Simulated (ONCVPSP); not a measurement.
**Building the ONCV potential for tin (PBE, scalar-relativistic).**

```
Element                 : tin (Sn)
Generator               : ONCVPSP 4.0.1
Type                    : optimised norm-conserving Vanderbilt (ONCV)
Functional              : PBE
Relativity              : scalar-relativistic
Frozen core             : [Kr] 4d10
Valence charge          : 4
Reference configuration : 5s2 5p1 (charge +1)
Partial waves           : 5s: rc 1.60 bohr, ncon 4, nbas 7, qcut 4.6 1/bohr, 2 projectors, debl 2.6 Ha; 5p: rc 2.00 bohr, ncon 4, nbas 7, qcut 3.4 1/bohr, 3 projectors, debl 2.1 Ha; d scattering state at 0.13 Ha: rc 1.75 bohr, ncon 4, nbas 8, qcut 6 1/bohr, 1 projector
Local potential         : polynomial inside 1.30 bohr (lpopt 5, dvloc0 1 Ha)
Core correction         : Teter function, fcfact 5.75, rcfact 1.05
```

All-electron outer shells of the reference configuration (PBE, scalar-relativistic, ld1.x):

```json
{"shell": "4p", "level (eV)": "-97.69", "outermost node (bohr)": "0.41", "outermost maximum (bohr)": "0.79"}
{"shell": "4d", "level (eV)": "-33.81", "outermost node (bohr)": "0.39", "outermost maximum (bohr)": "0.88"}
{"shell": "5s", "level (eV)": "-17.81", "outermost node (bohr)": "0.98", "outermost maximum (bohr)": "1.99"}
{"shell": "5p", "level (eV)": "-10.25", "outermost node (bohr)": "1.08", "outermost maximum (bohr)": "2.43"}
```

Task: Does this generation succeed?

Result: No. ONCVPSP 4.0.1 stopped with "optimize: ERROR ps0norm > uunorm, code will stop": the continuity conditions at rc already need more norm inside rc than the all-electron wave has, so norm conservation cannot be met. It happened in the s channel.

The ONCVPSP run behind this lasted 0.3 s of wall time on one thread (processor not recorded).
